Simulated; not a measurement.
Reaction (redistribution): `[Cl][SnH2][GeH3]` + `OCCBF` → `O[CH2][SnH2][Cl]` + `FB[CH2][GeH3]`

Computed with an electronic-structure code on PBE0-D4/def2-TZVP structures; ΔE is electronic, products minus reactants. CCSD(T)/CBS is the MP2 limit (def2-TZVPP, def2-QZVPP) plus CCSD(T) − MP2 in def2-TZVPP, frozen cores. DFT in def2-TZVPP. B3LYP here is the variant with VWN-RPA as its local correlation; programs differ in this. Elements past krypton have def2 core potentials. For Ge, Sn outer-core shells are correlated without core-valence functions, which leaves a few kJ/mol of doubt a bond. Scalar relativity is left out up to krypton. One conformer a species, not always the lowest.

```tsv
level	ΔE (kJ/mol)	difference from CCSD(T)/CBS
PBE-D4	49.1	5.6
r2SCAN-D4	49.0	5.5
PBE0-D4	51.5	8.0
B3LYP-D4	49.2	5.7
ωB97X-V	48.0	4.5
ωB97M-V	47.2	3.7
B2PLYP	45.6	2.1
PBE	49.3	5.8
r2SCAN	49.1	5.6
PBE0	51.7	8.2
B3LYP	49.6	6.1
HF/def2-TZVPP	52.8	9.3
MP2/def2-TZVPP	37.3	-6.2
SCS-MP2/def2-TZVPP	38.2	-5.3
CCSD/def2-TZVPP	42.6	-0.9
CCSD(T)/def2-TZVPP	40.6	-2.9
HF/def2-QZVPP	52.9	9.4
MP2/def2-QZVPP	39.1	-4.4
SCS-MP2/def2-QZVPP	39.5	-4.0
HF/CBS(def2)	52.9	9.4
MP2/CBS(def2)	40.2	-3.3
CCSD/CBS(def2)	45.5	2.0
CCSD(T)/CBS	43.5	0
```

Largest T1 diagnostic among the species: 0.012.

In def2-TZVPP, CCSD(T) changes the Hartree–Fock value by −12.2 kJ/mol (the triples alone add −2.1 kJ/mol) and MP2 changes it by −15.5 kJ/mol.

CCSD(T)/CBS has its own doubt, a few kJ/mol and more with outer-core shells, so smaller differences from it don't rank the levels.

Wall times of runs on species here (8 to 11 atoms): PBE-D4/def2-TZVPP single point (4 runs), 1.9 to 3.3 s each; r2SCAN-D4/def2-TZVPP single point (4 runs), 3 to 4.9 s each; MP2/def2-QZVPP single point (4 runs), 17 to 26 s each; PBE0-D4/def2-TZVP vibrational analysis (2 runs), 1.7 to 2.4 min each. They ran on 4 threads of various AMD EPYC, Arm Neoverse and Intel Xeon processors. The hosts were shared, and the program was a development build.
